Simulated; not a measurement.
Values are calculated unless marked as measured or tabulated.
Species: Am57+. Configuration: [Kr] 4d2. Level of theory: Dirac Kohn-Sham, LB94 model potential, spin-unpolarised, spherical densities, finite nucleus; open shells fill j = l - 1/2 first; Fermi nuclear charge, rms radius 5.9048 fm (a radial shooting solver on a logarithmic mesh with Libxc functionals).

Unscreened Slater integrals over Kohn-Sham orbitals (hartree). Large and small components are both included. Empty in this configuration: 4d5/2.

integral,value
"F0(4d3/2,4d3/2)",3.1296
"F2(4d3/2,4d3/2)",1.5746
"F0(4d3/2,4p3/2)",3.0450
"F2(4d3/2,4p3/2)",1.5311
"G1(4d3/2,4p3/2)",1.8280
"G3(4d3/2,4p3/2)",1.1858
"F0(4d3/2,4p1/2)",3.1958
"G1(4d3/2,4p1/2)",2.0351
"F0(4d3/2,4s1/2)",3.1638
"G2(4d3/2,4s1/2)",1.5481
"F0(4d3/2,4d5/2)",3.0891
"F2(4d3/2,4d5/2)",1.5566
"G2(4d3/2,4d5/2)",1.5408
"G4(4d3/2,4d5/2)",1.0513
"F0(4p3/2,4p3/2)",2.9805
"F2(4p3/2,4p3/2)",1.5350
"F0(4p3/2,4p1/2)",3.1139
"G2(4p3/2,4p1/2)",1.4988
"F0(4p3/2,4s1/2)",3.0859
"G1(4p3/2,4s1/2)",2.0101
"F0(4p3/2,4d5/2)",3.0092
"F2(4p3/2,4d5/2)",1.5229
"G1(4p3/2,4d5/2)",1.8561
"G3(4p3/2,4d5/2)",1.1987
"F0(4p1/2,4p1/2)",3.2792
"F0(4p1/2,4s1/2)",3.2425
"G1(4p1/2,4s1/2)",2.1316
"F0(4p1/2,4d5/2)",3.1521
"G3(4p1/2,4d5/2)",1.2616
"F0(4s1/2,4s1/2)",3.2107
"F0(4s1/2,4d5/2)",3.1223
"G2(4s1/2,4d5/2)",1.5357
"F0(4d5/2,4d5/2)",3.0510
"F2(4d5/2,4d5/2)",1.5427
"F4(4d5/2,4d5/2)",1.0519

Timing: the calculation behind this took 0.06 s of wall time on one thread (processor not recorded).
